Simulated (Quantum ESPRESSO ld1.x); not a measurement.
Rn+, configuration [Hg] 6p5 (the NIST ground configuration). Calculated with ld1.x of Quantum ESPRESSO 7.5: Dirac Kohn-Sham, PBEsol, spin-unpolarised, spherical densities, point nucleus; open shells fill j = l - 1/2 first.

Spin-orbit splittings of the eigenvalues, e(l+1/2) - e(l-1/2), with zeta = 2 splitting/(2l+1) and mean radii in bohr:

| shell | occ. | splitting (eV) | zeta (eV) | <r> j=l-1/2 | <r> j=l+1/2 |
|---|---|---|---|---|---|
| 2p | 6 | 2750 | 1834 | 0.05103 | 0.06046 |
| 3p | 6 | 622.0 | 414.7 | 0.1533 | 0.1704 |
| 3d | 10 | 130.2 | 52.08 | 0.1475 | 0.1527 |
| 4p | 6 | 156.4 | 104.3 | 0.3563 | 0.3917 |
| 4d | 10 | 29.14 | 11.65 | 0.3925 | 0.4035 |
| 4f | 14 | 7.041 | 2.012 | 0.4044 | 0.4102 |
| 5p | 6 | 32.80 | 21.86 | 0.8112 | 0.8956 |
| 5d | 10 | 4.432 | 1.773 | 1.057 | 1.092 |
| 5f | 0 | 0.0006066 | 0.0001733 | 14.56 | 14.59 |
| 6p | 5 | 3.965 | 2.643 | 2.151 | 2.437 |
| 6d | 0 | 0.1789 | 0.07157 | 4.319 | 4.486 |
| 7p | 0 | 0.4540 | 0.3027 | 6.131 | 6.812 |

Timing: the calculation behind this needed 0.88 s on one thread (processor not recorded).
